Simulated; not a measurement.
A set of 12 reactions (ligand exchange), with CCSD(T)/CBS values in kJ/mol:

```tsv
reaction	ΔE
`F[SiH](F)C(F)(F)F` + HCl → `F[SiH](Cl)C(F)(F)F` + H–F	43.9
`[SiH3]C[SiH2][SbH2]` + NH₃ → `N[SiH2]C[SiH3]` + `[SbH3]`	-6.5
`C[SiH2][Zn][F]` + `CC(C)(C)O` → `CC(C)(C)[O][Zn][F]` + `C[SiH3]`	4.8
`[SiH3][NH][AlH][BH]Cl` + `OCS` → `SCOBCl` + `[AlH2][NH][SiH3]`	-174.4
`C[O][Al]([NH2])[SH]` + HCl → `C[O][Al]([NH2])[Cl]` + H₂S	-55.6
`C[SiH]([AlH2])[SiH3]` + NH₃ → `N[SiH]([AlH2])[SiH3]` + CH₄	-34.6
`CO[SiH2][SiH2]F` + HCl → `CO[SiH2]Cl` + `F[SiH3]`	-128.0
`[NH2][Ge][N]([SiH3])[SiH3]` + HCl → `[SiH3][N]([SiH3])[Ge][Cl]` + NH₃	-69.9
`C[N]=[W]([OH])([F])([O]C)[O]C` + HCl → `C[N]=[W]([F])([Cl])([O]C)[O]C` + H₂O	-32.7
`C=[C](C)[Zn][OH]` + CH₃SH → `C[S][Zn][OH]` + `C=CC`	-98.0
`C=C([SiH3])[SiH2]C` + `NB(O)F` → `C[SiH2]OB(N)F` + `C=C[SiH3]`	-98.7
`[SiH3][NH][AlH][BH]Cl` + `O[SiH3]` → `[SiH3]OBCl` + `[AlH2][NH][SiH3]`	-170.9
```

Program: an electronic-structure code. Geometries: PBE0-D4/def2-TZVP. ΔE: electronic, gas phase. CBS: MP2 limit from def2 TZ/QZ plus the TZ coupled-cluster correction, frozen cores. This one scheme is used for every species. DFT in def2-TZVPP. B3LYP here is the variant with VWN-RPA as its local correlation; programs differ in this. Elements past krypton have def2 core potentials. For Ge, Sb, W outer-core shells are correlated without core-valence functions, which leaves a few kJ/mol of doubt a bond. Scalar relativity is left out up to krypton. Each species was taken in one conformer, which may not be the lowest.

**Question.** Give the mean, mean absolute and largest difference (level minus CCSD(T)/CBS, kJ/mol) for: PBE-D4, r2SCAN-D4, PBE0-D4, B3LYP-D4, ωB97X-V, ωB97M-V, PBE, r2SCAN, PBE0, HF/def2-TZVPP, SCS-MP2/def2-TZVPP, CCSD/def2-TZVPP, MP2/CBS(def2), CCSD/CBS(def2). (An estimate is asked.)

**Answer.** Computed: 
```json
{"level": "PBE-D4", "mean": "6.7", "mean absolute": "8.7", "largest": "19.5"}
{"level": "r2SCAN-D4", "mean": "-0.1", "mean absolute": "3.3", "largest": "6.5"}
{"level": "PBE0-D4", "mean": "4.0", "mean absolute": "5.9", "largest": "17.8"}
{"level": "B3LYP-D4", "mean": "-0.7", "mean absolute": "4.7", "largest": "-7.5"}
{"level": "ωB97X-V", "mean": "0.1", "mean absolute": "3.7", "largest": "-9.7"}
{"level": "ωB97M-V", "mean": "-1.0", "mean absolute": "4.8", "largest": "-10.2"}
{"level": "PBE", "mean": "5.8", "mean absolute": "7.2", "largest": "22.0"}
{"level": "r2SCAN", "mean": "-0.5", "mean absolute": "3.7", "largest": "7.6"}
{"level": "PBE0", "mean": "3.1", "mean absolute": "4.7", "largest": "20.6"}
{"level": "HF/def2-TZVPP", "mean": "-11.2", "mean absolute": "14.6", "largest": "-28.7"}
{"level": "SCS-MP2/def2-TZVPP", "mean": "-3.4", "mean absolute": "6.4", "largest": "-11.2"}
{"level": "CCSD/def2-TZVPP", "mean": "-0.2", "mean absolute": "4.8", "largest": "-11.3"}
{"level": "MP2/CBS(def2)", "mean": "-3.5", "mean absolute": "4.8", "largest": "-13.2"}
{"level": "CCSD/CBS(def2)", "mean": "-1.0", "mean absolute": "1.9", "largest": "-4.5"}
```

The largest T1 diagnostic in the set is 0.019, for `C[N]=[W]([OH])([F])([O]C)[O]C` (customary mark 0.02).

CCSD(T)/CBS is a level of theory with its own doubt, and the functionals carry their triple-zeta basis error, so these figures describe this set and don't rank the functionals.

Wall times of runs on species here (2 to 19 atoms): PBE-D4/def2-TZVPP single point (40 runs), 0.2 to 4.7 s each on 2 to 4 threads, plus one NVIDIA H100 GPU for 4 of the runs; B3LYP-D4/def2-TZVPP single point (40 runs), 0.25 to 9 s each on 2 to 4 threads, plus one NVIDIA H100 GPU for 4 of the runs; B97M-V/def2-TZVPP single point (36 runs), 0.45 to 75 s each on 2 to 4 threads, plus one NVIDIA H100 GPU for 3 of the runs; wB97X-V/def2-TZVPP single point (40 runs), 0.4 to 13 s each on 2 to 4 threads, plus one NVIDIA H100 GPU for 4 of the runs; PBE0-D4/def2-TZVP relaxation (40 runs), 0.6 s to 2.3 min each on 2 to 4 threads, plus one NVIDIA H100 GPU for 4 of the runs; PBE0-D4/def2-TZVP vibrational analysis (33 runs), 0.8 s to 4.9 min each on 2 to 4 threads, plus one NVIDIA H100 GPU for one of the runs. They ran on various AMD EPYC, Arm Neoverse and Intel Xeon processors (where recorded). Some hosts and some GPUs were shared, so the times are rough. The program was a development build.
